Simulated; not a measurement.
Reactions of C$_{2}$H$_{7}$BOSe, SMILES `B[Se]C(C)O`.

Isolated molecules relaxed with PBE0-D4/def2-TZVP; ΔE leaves out vibrations. CBS: MP2 limit from def2 TZ/QZ plus the TZ coupled-cluster correction, frozen cores. This one scheme is used for every species, atoms too. Functionals use def2-TZVPP. B3LYP here is the variant with VWN-RPA as its local correlation; programs differ in this. Open shells (•) are unrestricted, without spin–orbit coupling. Spin–orbit coupling would lower the free atoms: a little for B, C, O; clearly for Se. For Se outer-core shells are correlated without core-valence functions, so the limit isn't a true one: a few kJ/mol of doubt a bond, and 10 to 20 or more in all where bonds break to atoms. Scalar relativity is left out up to krypton. One conformer a species, not always the lowest.

```tsv
reaction	B3LYP-D4 (eV)	ωB97M-V (eV)	CCSD/CBS(def2) (eV)	PBE-D4 (eV)
`B[Se]C(C)O` + NH₃ → `B[Se]C(N)O` + CH₄	0.10	0.12	0.20	0.07
`B[Se]C(C)O` + `C=O` → `B[Se]C=O` + ethanol	-0.32	-0.26	-0.23	-0.36
`B[Se]C(C)O` + `SBS` → `BSBS` + `CC(O)[SeH]`	0.36	0.33	0.33	0.42
`B[Se]C(C)O` + H₂ → BH₃ + `CC(O)[SeH]`	1.02	0.98	0.94	1.21
`B[Se]C(C)O` → B• + 2 C• + 7 H• + O• + Se•	45.40	45.42	44.71	46.42
`B[Se]C(C)O` + fluoromethane → `B[Se]CF` + ethanol	0.17	0.15	0.17	0.18
`B[Se]C(C)O` + `N[SiH]1CN1` → `BN[SiH]1CN1` + `CC(O)[SeH]`	-0.29	-0.32	-0.28	-0.19
`B[Se]C(C)O` + H₂ → `B[SeH]` + ethanol	-0.46	-0.48	-0.53	-0.36
`B[Se]C(C)O` + HCl → `CC(O)Cl` + `B[SeH]`	0.07	0.05	0.10	0.09
`B[Se]C(C)O` + disilane → `B[Se][SiH2][SiH3]` + ethanol	-0.82	-0.84	-0.89	-0.78
```

(1) Give the CCSD(T)/CBS values in the same order. (Estimate.)

Largest T1 diagnostic: 0.016, for `B[Se]C=O`.

Answers

(1) Computed: 0.18, -0.23, 0.36, 1.04, 45.42, 0.19, -0.25, -0.44, 0.12, -0.86 eV.

Wall-clock times of runs on species here (2 to 12 atoms): PBE-D4/def2-TZVPP single point (21 runs), 0.1 to 7.5 s each; B3LYP-D4/def2-TZVPP single point (21 runs), 0.1 to 8 s each; PBE0-D4/def2-TZVP relaxation (21 runs), 0.15 s to 4 min each; PBE0-D4/def2-TZVP vibrational analysis (17 runs), 0.15 s to 3.3 min each. They ran on 2 to 4 threads of various AMD EPYC, Arm Neoverse and Intel Xeon processors (where recorded). Some hosts were shared, and the program was a development build.
